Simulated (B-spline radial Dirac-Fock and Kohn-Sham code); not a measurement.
Magnetic form factor of the 3d shell of Rf⁸⁵⁺

System: rutherfordium as Rf⁸⁵⁺ in the configuration [Ar] 3d1 (predicted ground configuration).

The run's input, task.json:

```json
{"items": [{
  "Z": 104,
  "q": 85,
  "cfg": [[1, 0, 2], [2, 0, 2], [2, 1, 6], [3, 0, 2], [3, 1, 6], [3, 2, 1]],
  "A": 267,
  "rrms": 5.9532,
  "do": ["scatter"],
  "s": [0.0, 0.05, 0.1, 0.15, 0.2, 0.25, 0.3, 0.35, 0.4, 0.45, 0.5, 0.6, 0.7, 0.8, 0.9, 1.0, 1.1, 1.2, 1.4, 1.6, 1.8, 2.0, 2.5, 3.0, 3.5, 4.0, 5.0, 6.0],
  "pz": [0, 0.1, 0.2, 0.3, 0.4, 0.5, 0.6, 0.8, 1.0, 1.2, 1.4, 1.6, 1.8, 2.0, 2.5, 3.0, 4.0, 5.0, 7.0, 10.0, 15.0, 20.0, 30.0, 40.0, 60.0, 100.0],
  "hv_scatter": [2000, 8047.8, 10000, 17479.3, 50000, 200000, 500000, 1000000]
}]}
```

Run with: `python xray_run.py task.json out`

Model: Dirac-Fock orbitals of the configuration average with a finite nucleus. Program: a radial atomic solver. ⟨j_K⟩ is the integral of the 3d radial density with the spherical Bessel function j_K(4πsr), s = sin θ/λ.

```
s (Å⁻¹)    ⟨j0⟩    ⟨j2⟩    ⟨j4⟩
      0  1.0000  0.0000  0.0000
   0.05  0.9997  0.0001  0.0000
    0.1  0.9990  0.0004  0.0000
   0.15  0.9977  0.0009  0.0000
    0.2  0.9959  0.0016  0.0000
   0.25  0.9937  0.0025  0.0000
    0.3  0.9909  0.0036  0.0000
   0.35  0.9876  0.0049  0.0000
    0.4  0.9838  0.0064  0.0000
   0.45  0.9796  0.0081  0.0000
    0.5  0.9749  0.0100  0.0000
    0.6  0.9640  0.0143  0.0001
    0.7  0.9513  0.0193  0.0002
    0.8  0.9369  0.0249  0.0003
    0.9  0.9208  0.0311  0.0004
      1  0.9031  0.0379  0.0006
    1.1  0.8840  0.0452  0.0009
    1.2  0.8635  0.0529  0.0012
    1.4  0.8189  0.0694  0.0022
    1.6  0.7703  0.0868  0.0036
```

Radial moments of the shell: ⟨r²⟩ = 0.01382, ⟨r⁴⟩ = 0.0003179, ⟨r⁶⟩ = 1.096e-05 in powers of bohr.

Values without a named source are computed, but for edge energies of neutral atoms, which are taken from tables.
